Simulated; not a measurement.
The numbers below are computed, except where a source is named.
At III, configuration [Hg] 6p3.

Level of theory: scalar-relativistic Kohn-Sham, LDA (Slater exchange, Perdew-Wang correlation), spin-polarised, spherical densities, point nucleus; open shells are filled with parallel spins first (spin-orbit coupling, left out, can overturn this in heavy ions) (a radial shooting solver on a logarithmic mesh with Libxc functionals).

Energy parts (Ry):
part                        energy
total                  -45709.8411
kinetic                 52243.8670
electron-nucleus      -114474.3745
Hartree                 17318.0197
exchange-correlation     -797.3534

Orbitals (lengths in bohr, moments of r in powers of bohr):
| orbital | occ. | eigenvalue (Ry) | <r^2> |
|---|---|---|---|
| 1s up | 1 | -7047.807 | 0.0003251 |
| 1s down | 1 | -7047.802 | 0.0003251 |
| 2s up | 1 | -1278.940 | 0.004911 |
| 2s down | 1 | -1278.937 | 0.004911 |
| 2p up | 3 | -1088.014 | 0.004239 |
| 2p down | 3 | -1088.010 | 0.004239 |
| 3s up | 1 | -313.0874 | 0.03153 |
| 3s down | 1 | -313.0841 | 0.03153 |
| 3p up | 3 | -258.9473 | 0.03297 |
| 3p down | 3 | -258.9437 | 0.03297 |
| 3d up | 5 | -206.2644 | 0.02733 |
| 3d down | 5 | -206.2611 | 0.02733 |
| 4s up | 1 | -74.76000 | 0.1490 |
| 4s down | 1 | -74.75482 | 0.1490 |
| 4p up | 3 | -57.03171 | 0.1716 |
| 4p down | 3 | -57.02609 | 0.1716 |
| 4d up | 5 | -37.31710 | 0.1906 |
| 4d down | 5 | -37.31094 | 0.1906 |
| 4f up | 7 | -15.73294 | 0.2072 |
| 4f down | 7 | -15.72626 | 0.2071 |
| 5s up | 1 | -15.13505 | 0.6945 |
| 5s down | 1 | -15.12095 | 0.6942 |
| 5p up | 3 | -10.00212 | 0.9010 |
| 5p down | 3 | -9.98580 | 0.8987 |
| 5d up | 5 | -4.32996 | 1.444 |
| 5d down | 5 | -4.29547 | 1.422 |
| 5f up | 0 | -0.44451 | 17.04 |
| 5f down | 0 | -0.36801 | 25.87 |
| 6s up | 1 | -2.81357 | 3.978 |
| 6s down | 1 | -2.68532 | 3.928 |
| 6p up | 3 | -1.77270 | 6.144 |
| 6p down | 0 | -1.62852 | 6.267 |
| 7s up | 0 | -0.84201 | 19.85 |
| 7s down | 0 | -0.78815 | 21.47 |

The highest occupied level is 6p up at -24.119 eV. Spin moment in Bohr magnetons: 3.

Timing: the calculation behind this needed 0.33 s on one thread (processor not recorded).
